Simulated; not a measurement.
The uranium ion U32+, configuration [Xe] 4f4 6s2 (not the ground configuration). Method: Dirac Kohn-Sham, PBE, spin-unpolarised, spherical densities, finite nucleus; open shells fill j = l - 1/2 first; Fermi nuclear charge, rms radius 5.8571 fm; computed with a radial shooting solver on a logarithmic mesh with Libxc functionals.

X-ray form factor f0, the Fourier transform of the density (f0(0) = 60):

sin(theta)/lambda (1/angstrom),f0 (electrons)
0.05,59.847
0.1,59.393
0.15,58.656
0.2,57.662
0.25,56.446
0.3,55.048
0.4,51.872
0.5,48.449
0.6,45.025
0.8,38.720
1,33.397
1.25,28.031
1.5,23.873
2,18.194

Timing: the run behind this took 0.13 s of wall time on one thread (processor not recorded).
